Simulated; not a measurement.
As2+, configuration [Ar] 3d10 4s1.5 4p1 4f0.5 (fractional occupations, a model configuration).

All-electron calculation, scalar-relativistic Kohn-Sham, TASK exchange with Perdew-Wang LDA correlation, spin-polarised, spherical densities, finite nucleus; open shells are filled with parallel spins first; meta-GGA in the generalised Kohn-Sham scheme; Fermi nuclear charge, rms radius 4.0968 fm. Program: a radial shooting solver on a logarithmic mesh with Libxc functionals.

Energy parts (eV):
part                       energy
total                  -61468.480
kinetic                 62635.862
electron-nucleus      -147388.307
Hartree                 25529.178
exchange-correlation    -2245.212

Orbitals (lengths in bohr, moments of r in powers of bohr; r(max) is where P^2 peaks):
1s up: occ. 1; eigenvalue (eV) -11780.37; <r^4> 0.00002015; r(max) 0.02975
1s down: occ. 1; eigenvalue (eV) -11780.21; <r^4> 0.00002015; r(max) 0.02975
2s up: occ. 1; eigenvalue (eV) -1528.907; <r^4> 0.004107; r(max) 0.1701
2s down: occ. 1; eigenvalue (eV) -1528.889; <r^4> 0.004107; r(max) 0.1702
2p up: occ. 3; eigenvalue (eV) -1343.191; <r^4> 0.002999; r(max) 0.1363
2p down: occ. 3; eigenvalue (eV) -1343.102; <r^4> 0.002999; r(max) 0.1363
3s up: occ. 1; eigenvalue (eV) -223.6598; <r^4> 0.2775; r(max) 0.5224
3s down: occ. 1; eigenvalue (eV) -223.6051; <r^4> 0.2759; r(max) 0.5225
3p up: occ. 3; eigenvalue (eV) -165.4091; <r^4> 0.3494; r(max) 0.5216
3p down: occ. 3; eigenvalue (eV) -165.3211; <r^4> 0.3437; r(max) 0.5217
3d up: occ. 5; eigenvalue (eV) -68.9106; <r^4> 0.7655; r(max) 0.4782
3d down: occ. 5; eigenvalue (eV) -68.5862; <r^4> 0.6937; r(max) 0.4779
4s up: occ. 1; eigenvalue (eV) -39.6466; <r^4> 19.34; r(max) 1.566
4s down: occ. 0.5; eigenvalue (eV) -35.0296; <r^4> 20.94; r(max) 1.560
4p up: occ. 1; eigenvalue (eV) -27.2206; <r^4> 33.09; r(max) 1.770
4f up: occ. 0.5; eigenvalue (eV) -4.6124; <r^4> 5573; r(max) 7.167

The highest occupied level is 4f up at -4.612 eV. Summed over all electrons, <r^2> = 51.11 bohr^2, which gives a Langevin (diamagnetic) susceptibility term of -40.5 x 10^-6 cm^3/mol.

Empty levels of this run are not shown, since the potential may be unsettled where no density lies.

The run behind this took 0.29 s of wall time on one thread (processor not recorded).
